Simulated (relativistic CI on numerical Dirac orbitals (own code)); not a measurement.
Am: q coefficients

Computed by Dirac-Coulomb-Breit CI, KLI orbitals optimised for each configuration, valence Slater integrals scaled by 0.85, P86 correlation energy added to each configuration, derivatives by finite differences, QED left out (own radial code, finite nucleus).

Configuration list (outside the closed core [Rn] 7s2): 5f7. The list is cut by size and lacks configurations that can hold low levels.

With x = (α/α₀)² − 1 an excitation energy changes as ω = ω₀ + qx; K = 2q/ω₀ is the relative enhancement. Terms are leading LS components, so labels can repeat.

Lowest level 5f7 8S°_7/2.

| Level | ω₀ (cm⁻¹) | q (cm⁻¹) | K |
| --- | --- | --- | --- |
| 5f7 6P°_7/2 | 16985.4 | -10610 | -1.25 |
| 5f7 6P°_5/2 | 19200.7 | -6766 | -0.705 |
| 5f7 6I°_7/2 | 20021.5 | -7723 | -0.771 |
| 5f7 6P°_3/2 | 20812.8 | -4894 | -0.47 |
| 5f7 6I°_9/2 | 21296.7 | -7410 | -0.696 |
| 5f7 6I°_17/2 | 22525.1 | -5416 | -0.481 |
| 5f7 6I°_11/2 | 22694.0 | -5012 | -0.442 |
| 5f7 6I°_13/2 | 23408.9 | -4107 | -0.351 |
| 5f7 6I°_15/2 | 23640.2 | -3498 | -0.296 |
| 5f7 6D°_9/2 | 24420.1 | -6143 | -0.503 |
| 5f7 6D°_7/2 | 26485.3 | -5901 | -0.446 |
| 5f7 6D°_1/2 | 27480.7 | -2277 | -0.166 |
| 5f7 6D°_5/2 | 28031.1 | -3110 | -0.222 |
| 5f7 6I°_7/2 | 28064.4 | -7087 | -0.505 |
| 5f7 6D°_3/2 | 28089.2 | -2054 | -0.146 |
| 5f7 4F°_5/2 | 28853.6 | -9873 | -0.684 |
| 5f7 6G°_11/2 | 30428.9 | -8551 | -0.562 |
| 5f7 6G°_9/2 | 31008.1 | -8055 | -0.52 |
| 5f7 6G°_3/2 | 31116.9 | -8302 | -0.534 |
| 5f7 4N°_17/2 | 31140.6 | -10140 | -0.651 |
| 5f7 4G°_9/2 | 32996.6 | -7000 | -0.424 |
| 5f7 6G°_13/2 | 33017.5 | -8774 | -0.531 |
| 5f7 6G°_7/2 | 33212.7 | -5149 | -0.31 |

Correlation outside the listed configurations is missing or only estimated: errors of thousands of cm⁻¹ between configurations and terms are usual at this charge. Rates and lifetimes follow the computed energies and can be off by large factors. The fine structure of a lone outer electron comes out too small, for d and f at times inverted, and misplaced configurations move strength between like terms.
